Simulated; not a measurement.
Species: Sb2+. Configuration: [Kr] 4d10 5s2 5p1.

Calculated with a radial shooting solver on a logarithmic mesh with Libxc functionals: scalar-relativistic Kohn-Sham, PBE, spin-polarised, spherical densities, finite nucleus; open shells are filled with parallel spins first (spin-orbit coupling, left out, can overturn this in heavy ions); Fermi nuclear charge, rms radius 4.6802 fm.

Energy parts (Ry):
total: -12960.76968
kinetic: 13554.92559
electron-nucleus: -31279.98856
Hartree: 5103.50061
exchange-correlation: -339.20732

Orbitals (lengths in bohr, moments of r in powers of bohr; r(90%) holds 90 % of the orbital's charge):
orbital	occ.	eigenvalue (Ry)	r(90%)	<r^4>
1s up	1	-2228.655	0.0511	3.125e-06
1s down	1	-2228.653	0.0511	3.125e-06
2s up	1	-340.2957	0.189	0.0005398
2s down	1	-340.2950	0.189	0.0005398
2p up	3	-305.6503	0.174	0.0003889
2p down	3	-305.6487	0.174	0.0003889
3s up	1	-67.80983	0.486	0.02377
3s down	1	-67.80807	0.486	0.02377
3p up	3	-56.51462	0.494	0.02509
3p down	3	-56.51261	0.494	0.02508
3d up	5	-39.27679	0.481	0.02250
3d down	5	-39.27494	0.481	0.02250
4s up	1	-12.29425	1.14	0.7417
4s down	1	-12.28986	1.14	0.7407
4p up	3	-8.83663	1.25	1.059
4p down	3	-8.83173	1.25	1.055
4d up	5	-3.81493	1.58	2.747
4d down	5	-3.80433	1.57	2.685
5s up	1	-2.19205	3.03	36.04
5s down	1	-2.12662	3.02	35.89
5p up	1	-1.50775	3.64	74.94
5p down	0	-1.43801	3.66	76.48
5d up	0	-0.72084	5.57	403.0
6s up	0	-0.73664	6.67	868.3

The highest occupied level is 5p up at -20.514 eV. For comparison, the ionisation energy in NIST's Atomic Spectra Database is 25.324 eV (measured). In exact Kohn-Sham theory the highest level is minus the ionisation energy, but local and semilocal functionals leave it too shallow, through self-interaction and a potential that decays too fast; potentials with the right tail come closer. Summed over all electrons, <r^2> = 37.81 bohr^2, which gives a Langevin (diamagnetic) susceptibility term of -29.9 x 10^-6 cm^3/mol.

Cost: the calculation behind this took 0.32 s (wall time) on one thread (processor not recorded).
